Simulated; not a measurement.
C2H8FNSi can be A, `CC(F)[SiH2]N`, or B, `CC(N)[SiH2]F`.

Gas-phase electronic energies from the program, PBE0-D4/def2-TZVP geometries. CCSD(T)/CBS is the MP2 limit (def2-TZVPP, def2-QZVPP) plus CCSD(T) − MP2 in def2-TZVPP, frozen cores. Functionals use def2-TZVPP. B3LYP here is the variant with VWN-RPA as its local correlation; programs differ in this. One conformer a species, not always the lowest.

A:

Z-matrix (Å, degrees):
```
C
C 1 1.509
H 1 1.093 2 110.9
H 1 1.093 2 111.2 3 -120.5
H 1 1.093 2 109.8 3 119.4
F 2 1.405 1 109.0 3 57.7
Si 2 1.899 1 114.3 3 177.7
H 2 1.097 1 109.7 3 -58.6
N 7 1.719 2 110.5 1 58.9
H 7 1.485 2 109.5 1 176.7
H 7 1.491 2 106.2 1 -64.4
H 9 1.006 7 121.9 2 -81.5
H 9 1.005 7 120.1 2 129.3
```

B:

```xyz
13

C    -0.6908    0.3392    1.3209
C    -0.3463   -0.4062    0.0420
N    -1.2444    0.0203   -1.0384
Si    1.4606   -0.1876   -0.4271
F     1.6963   -0.9201   -1.8389
H    -0.5056    1.4134    1.2170
H    -0.0989   -0.0189    2.1671
H    -1.7496    0.2076    1.5578
H    -0.5300   -1.4749    0.2087
H    -1.0304   -0.4638   -1.9026
H    -1.1346    1.0123   -1.2203
H     1.7518    1.2582   -0.6276
H     2.4221   -0.7796    0.5413
```

Task: Which isomer does CCSD(T)/CBS put lower? Give the gap. (Best estimate.)

Result: The calculation gave: B, by 23.5 kcal/mol.

Task: Give E(B) − E(A) in kcal/mol with PBE0-D4, r2SCAN-D4, B3LYP-D4, ωB97M-V, HF/def2-TZVPP, CCSD/def2-TZVPP, CCSD(T)/def2-TZVPP. (Estimate.)

Result: The calculation gave: PBE0-D4 -22.1, r2SCAN-D4 -22.2, B3LYP-D4 -21.7, ωB97M-V -22.0, HF/def2-TZVPP -21.7, CCSD/def2-TZVPP -23.3, CCSD(T)/def2-TZVPP -23.4. None reverses the order clearly.

Largest T1 diagnostic: 0.011.

In def2-TZVPP, CCSD(T) changes the Hartree–Fock value by −1.7 kcal/mol (the triples alone add −0.1 kcal/mol) and MP2 changes it by −3.2 kcal/mol.

Wall times of runs on species here (13 atoms): PBE0-D4/def2-TZVPP single point (2 runs), 2.3 to 3.5 s each; B3LYP-D4/def2-TZVPP single point (2 runs), 3.7 to 6 s each; B97M-V/def2-TZVPP single point, 6 s; MP2/def2-QZVPP single point (2 runs), 20 to 31 s each; PBE0-D4/def2-TZVP relaxation (2 runs), 24 to 52 s each; CCSD(T)/def2-TZVPP single point (2 runs), 2.1 to 4.6 min each. They ran on 4 threads of Arm Neoverse V1 or Intel Xeon Platinum 8488C. The hosts were shared, and the program was a development build.
